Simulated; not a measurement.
All-electron atom: the fluorine ion F5+ in [He] 2s2 (the NIST ground configuration). All-electron calculation, scalar-relativistic Kohn-Sham, PBE, spin-polarised, spherical densities, point nucleus. Program: a radial shooting solver on a logarithmic mesh with Libxc functionals.

Local quantities along the radius. ELF = 1/(1 + alpha^2) is the electron localisation function; alpha = (tau - tau_W)/tau_unif compares the Pauli kinetic energy density with that of the uniform gas (summed over spins). tau is taken from the large components.

| r (bohr) | ELF | alpha |
|---|---|---|
| 0.00914 | 1.000 | 6.678e-06 |
| 0.01107 | 1.000 | 0.00001000 |
| 0.01353 | 1.000 | 0.00001543 |
| 0.01639 | 1.000 | 0.00002372 |
| 0.02002 | 1.000 | 0.00003775 |
| 0.02445 | 1.000 | 0.00006125 |
| 0.02963 | 1.000 | 0.00009959 |
| 0.03618 | 1.000 | 0.0001697 |
| 0.04384 | 1.000 | 0.0002918 |
| 0.05355 | 1.000 | 0.0005332 |
| 0.06541 | 1.000 | 0.001022 |
| 0.07925 | 1.000 | 0.002015 |
| 0.0968 | 1.000 | 0.004383 |
| 0.1173 | 1.000 | 0.01003 |
| 0.1433 | 0.999 | 0.02642 |
| 0.175 | 0.994 | 0.07929 |
| 0.212 | 0.936 | 0.2615 |
| 0.259 | 0.493 | 1.014 |
| 0.3138 | 0.083 | 3.332 |
| 0.3832 | 0.034 | 5.295 |
| 0.4681 | 0.157 | 2.314 |
| 0.5672 | 0.784 | 0.5254 |
| 0.6927 | 0.991 | 0.09605 |
| 0.8394 | 1.000 | 0.01853 |
| 1.025 | 1.000 | 0.003221 |
| 1.252 | 1.000 | 0.0005061 |
| 1.517 | 1.000 | 0.00007286 |
| 1.853 | 1.000 | 7.707e-06 |
| 2.245 | 1.000 | 6.763e-07 |
| 2.743 | 1.000 | 3.700e-08 |

On this mesh the ELF has minima near r = 0.38 bohr, which separate the shells.

Run time: the run behind this took 0.09 s of wall time on one thread (processor not recorded).
